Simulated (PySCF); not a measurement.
**Identify the compound**

The spectra below were simulated for a compound C5H7FOSi.

1H NMR (300 MHz, computed): δ 9.72 (m, 1H), 6.65 (m, 1H), 6.54 (m, 1H), 6.16 (m, 1H), 5.90 (m, 1H), 4.80 (m, 2H).

13C{1H} NMR (computed): δ 212.9, 197.0, 142.4, 138.4, 124.2.

All values are calculated (PySCF 2.14): GIAO PBE0/pcSseg-1 shieldings, GFN2-xTB structure. Averaged over atoms made equivalent by symmetry, fast rotation or ring inversion, no relativistic terms, one computed conformer, no solvent.

δ = σ(ref) − σ, references computed at the same level: 1H and 13C vs TMS.

Choose the structure that fits.
A. C=C[SiH2]/C(F)=C\C=O
B. C#C[Si@@H](C)[C@H](F)C=O
C. O=C1CC=C([SiH2]F)C1

Results:

A. 

1. The formula gives 3 degrees of unsaturation (no ring in the answer).
2. 5 carbon signals for 5 carbons: no two carbons are equivalent.
3. Carbon types of the structure: 1 × C, 3 × CH, 1 × CH2, leaving 2 H on heteroatoms.
4. δC 212.9: β carbon of a C=C–C=O unit; conjugation with the carbonyl draws π density from the β position.
5. δC 142.4: terminal =CH2 carbon; an sp2 carbon of a C=C bond.
6. δC 138.4: alkene CH; an sp2 carbon of a C=C bond.
7. δC 124.2: α carbon of a C=C–C=O unit; an sp2 carbon of a C=C bond.
8. δH 9.72: hydrogen on an aldehyde carbonyl carbon; the formyl region, downfield of aromatic protons.

The others: O=C1CC=C([SiH2]F)C1 would give 4 signals for carbon-bound and other non-exchanging H, not 6; C#C[Si@@H](C)[C@H](F)C=O would give 5 signals for carbon-bound and other non-exchanging H, not 6.

Splittings by 19F in the carbon and heteronuclear signals aren't shown, as no couplings were computed. Shifts are as computed. Against solution values, carbons near 30 ppm lie about +3 ppm off and those near 130 ppm about +5 ppm. Of 1309 compounds with measured shifts, 239 miss one by over three times the rms of a fit or turn the order of signals round; such compounds aren't used in these exercises. No couplings were computed; multiplicities are counted from neighbouring protons, with m where these are inequivalent, close in shift, in a saturated or five-membered ring or joined by F or P, and br s for small geminal =CH2 splittings.

Run times: 3 timed runs behind this (PBE0/pcSseg-1 NMR shielding; inputs of 15 atoms) took 26 to 47 s of wall time each, on one thread of Arm Neoverse N1 or Arm Neoverse V1. The hosts were shared with other jobs, which can slow a run.
